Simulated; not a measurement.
The uranium ion U22+, configuration [Xe] 4f14 5d2.

All-electron calculation, scalar-relativistic Kohn-Sham, LDA (Slater exchange, VWN5 correlation), spin-polarised, spherical densities, finite nucleus; open shells are filled with parallel spins first (spin-orbit coupling, left out, can overturn this in heavy ions); Fermi nuclear charge, rms radius 5.8571 fm. Program: a radial shooting solver on a logarithmic mesh with Libxc functionals.

Energy parts (eV):
| part | energy |
|---|---|
| total | -755704.74 |
| kinetic | 888001.82 |
| electron-nucleus | -1876694.62 |
| Hartree | 244904.98 |
| exchange-correlation | -11916.92 |

Orbitals (lengths in bohr, moments of r in powers of bohr; <r^-3> diverges for s and p1/2):
orbital  occ.  eigenvalue (eV)  <r^-3>
1s up       1        -116349.5       -
1s down     1        -116349.5       -
2s up       1        -22176.68       -
2s down     1        -22176.14       -
2p up       3        -18533.85   47460
2p down     3        -18533.38   47460
3s up       1        -5974.408       -
3s down     1        -5974.105       -
3p up       3        -4962.186   11530
3p down     3        -4961.868   11530
3d up       5        -4080.646    1283
3d down     5        -4080.211    1283
4s up       1        -1886.077       -
4s down     1        -1885.535       -
4p up       3        -1553.553    3062
4p down     3        -1552.998    3062
4d up       5        -1218.423   312.2
4d down     5        -1217.773   312.3
4f up       7        -863.7159   70.54
4f down     7        -863.0273   70.62
5s up       1        -773.1871       -
5s down     1        -770.5928       -
5p up       3        -660.8202   854.6
5p down     3        -657.9062   858.2
5d up       2        -538.5319   82.27
5d down     0        -535.4709   82.47

The highest occupied level is 5d up at -538.53 eV. For comparison, the ionisation energy in NIST's Atomic Spectra Database is 557 eV (theoretical). In exact Kohn-Sham theory the highest level is minus the ionisation energy; the functional's error, spin-orbit coupling or QED terms that a run lacks, the filling of open shells and the uncertainty of a tabulated value can all part the two. The spin density at the nucleus is -46.32 e/bohr^3 (1s -2.15, 2s -8.65, 3s -0.26, 4s 3.70, 5s -38.96). The density falls to 0.001 e/bohr^3 at r = 1.68 bohr. The electron density at the nucleus is 6.735e+06 e/bohr^3 (large components only). Spin moment in Bohr magnetons: 2.

Timing: the calculation behind this needed 0.27 s of wall time on one thread (processor not recorded).
